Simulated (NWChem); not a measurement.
System: AlNH5Cl; SMILES of its parts N.[Cl][AlH2]

```xyz
8

Al    -0.8188    -0.3906     0.0000
H     -1.5242    -0.7303     1.3903
H     -1.5242    -0.7303    -1.3903
Cl     0.4237     1.3713     0.0000
N      0.7142    -1.7622     0.0000
H      1.3085    -1.6328    -0.8213
H      0.3924    -2.7319     0.0000
H      1.3085    -1.6328     0.8213
```
Atoms are numbered in this order, from 1.

Results from NWChem. The geometry was optimised at PBE0/def2-SVP. Atomic charges in e: unrestrained fits to the electrostatic potential beside Mulliken populations; buried atoms are poorly determined by the fit.

Question: Predict the results for B3LYP/def2-SVP. Quantities: ESP Al1; Mulliken Al1; ESP Cl4; Mulliken Cl4; ESP N5; Mulliken N5; relative RMS misfit of the potential (%).

Answer: 
- ESP Al1: 0.60
- Mulliken Al1: 0.52
- ESP Cl4: -0.38
- Mulliken Cl4: -0.37
- ESP N5: -0.38
- Mulliken N5: -0.19
- relative RMS misfit of the potential (%): 15
